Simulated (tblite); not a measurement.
Compound: CH9FNSi4 (doublet state).
SMILES with atom numbers: `[F:1][SiH2:2][Si:3]1[CH2:4][SiH2:5][N:6]1[SiH3:7]` (hydrogens: H8, H9 on Si2; H10, H11 on C4; H12, H13 on Si5; H14, H15, H16 on Si7)

Geometry (GFN2-xTB, Å), atoms numbered from 1 in this order:
```xyz
16
CH9FNSi4 angstrom
F      3.6748    0.3240   -0.5019
Si     2.4613    0.8488    0.4406
Si     0.6863   -0.0673   -0.6713
C      0.1656   -1.9401   -0.6122
Si    -1.4145   -1.4374    0.3357
N     -0.8253    0.2067    0.2479
Si    -1.5924    1.6511    0.7999
H      2.5246    2.3025    0.2678
H      3.0105    0.5609    1.7740
H      0.8489   -2.5830   -0.0621
H     -0.0054   -2.4150   -1.5743
H     -2.6832   -1.6310   -0.3629
H     -1.4958   -1.9112    1.7175
H     -0.5285    2.6391    0.9988
H     -2.5591    2.1212   -0.1981
H     -2.2754    1.3396    2.0570
```

Structure optimised with GFN2-xTB, isolated species. This method treats the open shell by occupation alone, without spin polarisation.

Masses are those of the commonest isotopes; rigid-rotor values at the optimised geometry. The values belong to one conformer with, in the numbering `[F:1][SiH2:2][Si:3]1[CH2:4][SiH2:5][N:6]1[SiH3:7]`, F1–Si2–Si3–C4 76°.

**Question.** What are A, B and C (GHz)?

**Answer.** Ia = 283.78, Ib = 640.94, Ic = 859.56 u·Å²; 505379 MHz·u·Å²/I gives 1781, 788.5 and 587.9 MHz, that is A = 1.7809, B = 0.7885, C = 0.5879 GHz.

**Question.** What kind of rotor is it?

**Answer.** An asymmetric top. Ray's parameter κ = (2B − A − C)/(A − C) = -0.664; −1 is the prolate and +1 the oblate limit.

**Question.** Is it planar, by Δ = Ic − Ia − Ib?

**Answer.** Not planar: Δ = Ic − Ia − Ib = -65.16 u·Å². For a rigid frame Δ = −2 Σ m c², so Σ m c² = 32.58 u·Å² lies off the ab plane: 11.26 from hydrogen and 21.32 from heavier atoms. The atom farthest from that plane is 1.86 Å away.

**Question.** Where do the levels up to J = 5 lie, in cm⁻¹?

**Answer.** Above 0(0,0):
J = 1: 1(0,1) 0.0459, 1(1,1) 0.0790, 1(1,0) 0.0857
J = 2: 2(0,2) 0.1368, 2(1,2) 0.1642, 2(1,1) 0.1842, 2(2,1) 0.2835, 2(2,0) 0.2844
J = 3: 3(0,3) 0.2710, 3(1,3) 0.2913, 3(1,2) 0.3314, 3(2,2) 0.4213, 3(2,1) 0.4257, 3(3,1) 0.6040, 3(3,0) 0.6041
J = 4: 4(0,4) 0.4464, 4(1,4) 0.4600, 4(1,3) 0.5263, 4(2,3) 0.6042, 4(2,2) 0.6169, 4(3,2) 0.7893, 4(3,1) 0.7899, 4(4,1) 1.0430, 4(4,0) 1.0430
J = 5: 5(0,5) 0.6613, 5(1,5) 0.6696, 5(1,4) 0.7677, 5(2,4) 0.8317, 5(2,3) 0.8591, 5(3,3) 1.0213, 5(3,2) 1.0234, 5(4,2) 1.2746, 5(4,1) 1.2746, 5(5,1) 1.6007, 5(5,0) 1.6007
Those of J = 1 are B + C, A + C and A + B.

**Question.** Estimate the classical rotational partition function at 25 K, 200 K and 298.15 K.

**Answer.** Point group C1, symmetry number σ = 1; q = (√π/σ)·√((kT/h)³/(ABC)), k/h = 20836.6 MHz/K: 23200 at 25 K, 525000 at 200 K, 955000 at 298.15 K.

For this open shell read J as N, the rotation without spin; fine and hyperfine splittings come on top. Its GFN2-xTB frequencies are all real (lowest 28 cm⁻¹). No vibrational averaging or centrifugal distortion is included, and the geometry carries the error of its method.

All values are computed, not measured.

Wall-clock times with 16 atoms in the input: GFN2-xTB harmonic vibrations run, 0.69 s; GFN2-xTB geometry optimisation, 0.99 s. They ran on one thread of Arm Neoverse V2. This isn't a like-for-like benchmark. The hosts were shared with other jobs, which can slow a run.
